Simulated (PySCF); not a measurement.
Compound: methyl 2-hexynoate, C7H10O2.
Structure used (PBE0-D3(BJ)/def2-SVP), in Å, numbered top down from 1:
```
atom  x, y, z in Å
C1    -2.8328    1.1340   -0.2231
C2    -2.8032   -0.3818   -0.1319
C3    -1.6063   -1.0142   -0.8514
C4    -0.3180   -0.6108   -0.3111
C5     0.7464   -0.2601    0.1542
C6     1.9734    0.2299    0.7447
O7     2.0403    1.1696    1.4945
O8     3.0289   -0.4905    0.3523
C9     4.2772   -0.0708    0.8752
H10   -3.7012    1.5464    0.3117
H11   -2.8944    1.4706   -1.2706
H12   -1.9256    1.5756    0.2177
H13   -3.7221   -0.8082   -0.5670
H14   -2.7861   -0.6956    0.9249
H15   -1.6746   -2.1148   -0.8129
H16   -1.6285   -0.7478   -1.9236
H17    4.2772   -0.1144    1.9744
H18    5.0264   -0.7583    0.4661
H19    4.5026    0.9625    0.5714
```

Computed with PySCF at CAM-B3LYP/def2-SVPD, non-relativistic, on one gas-phase PBE0-D3(BJ)/def2-SVP geometry that isn't relaxed in the solvent. The solvent is an IEF-PCM continuum (Bondi radii, 1.10 Å for H, scaled by 1.2), and excitations are vertical TDDFT with non-equilibrium linear response and a frozen core. Only the electrostatic response of the medium enters.

Gas-phase singlets (H = HOMO, L = LUMO):

```json
{"state": "S1", "E (eV)": "4.988", "λ (nm)": "249", "f": "0.000", "leading configuration": "H→L 94%"}
{"state": "S2", "E (eV)": "5.856", "λ (nm)": "212", "f": "0.001", "leading configuration": "H-2→L 88%"}
{"state": "S3", "E (eV)": "5.943", "λ (nm)": "209", "f": "0.122", "leading configuration": "H-1→L 74%"}
{"state": "S4", "E (eV)": "6.787", "λ (nm)": "183", "f": "0.000", "leading configuration": "H-1→L+1 19%"}
{"state": "S5", "E (eV)": "7.393", "λ (nm)": "168", "f": "0.129", "leading configuration": "H-3→L 90%"}
```

**Question.** Give the list for cyclohexane (ε = 2.017), n² = 2.04.

**Answer.** 
| state | E (eV) | λ (nm) | f | leading configuration | change by rank (eV) |
| --- | --- | --- | --- | --- | --- |
| S1 | 4.998 | 248 | 0.000 | H→L 94% | +0.010 |
| S2 | 5.877 | 211 | 0.135 | H-1→L 59% | +0.021 |
| S3 | 5.898 | 210 | 0.044 | H-2→L 68% | -0.045 |
| S4 | 6.803 | 182 | 0.000 | H-1→L+2 32% | +0.016 |
| S5 | 7.336 | 169 | 0.166 | H-3→L 91% | -0.057 |

**Question.** How does the list change in dimethylsulfoxide (ε = 46.83)?

**Answer.** 
```json
{"state": "S1", "E (eV)": "5.021", "λ (nm)": "247", "f": "0.000", "leading configuration": "H→L 94%", "change by rank (eV)": "+0.033"}
{"state": "S2", "E (eV)": "5.851", "λ (nm)": "212", "f": "0.199", "leading configuration": "H-1→L 79%", "change by rank (eV)": "-0.005"}
{"state": "S3", "E (eV)": "5.967", "λ (nm)": "208", "f": "0.001", "leading configuration": "H-2→L 79%", "change by rank (eV)": "+0.024"}
{"state": "S4", "E (eV)": "6.824", "λ (nm)": "182", "f": "0.000", "leading configuration": "H-1→L+2 48%", "change by rank (eV)": "+0.037"}
{"state": "S5", "E (eV)": "7.313", "λ (nm)": "170", "f": "0.174", "leading configuration": "H-3→L 84%", "change by rank (eV)": "-0.080"}
```

**Question.** The ground-state energy changes by -0.280 eV from gas to dimethylsulfoxide. By how much does the total energy of gas-phase S1 change?

**Answer.** E(S1) = E(S0) + excitation energy, so it changes by -0.280 + 0.033 = -0.247 eV: it is lowered less than the ground state, which is what a blue shift means. This is the vertical state, with the slow part of the continuum still set for S0.

**Question.** How do the frontier levels move from gas to dimethylsulfoxide?

**Answer.** 
| orbital | gas (eV) | solvent (eV) | change (eV) |
| --- | --- | --- | --- |
| LUMO+2 | 1.36 | 1.46 | +0.10 |
| LUMO+1 | 1.15 | 1.18 | +0.03 |
| LUMO | 0.09 | -0.11 | -0.20 |
| HOMO | -9.22 | -9.40 | -0.18 |
| HOMO-1 | -9.43 | -9.53 | -0.10 |
| HOMO-2 | -10.25 | -10.58 | -0.33 |
| HOMO-3 | -10.40 | -10.59 | -0.19 |

The HOMO–LUMO gap goes from 9.31 to 9.29 eV. Rows go by rank; for LUMO+1 and LUMO+2 the atom shares or the degeneracy differ between the runs, so the row needn't follow one orbital.

Rough CPU time on one thread of a shared machine: about 1.7 min. This is the whole response run at CAM-B3LYP/def2-SVPD in dimethylsulfoxide, SCF included.

Run times: 3 timed runs behind this (TDDFT CAM-B3LYP/def2-SVPD; inputs of 19 atoms) needed 1.7 to 2.1 min of wall time each, on one thread (processor not recorded).
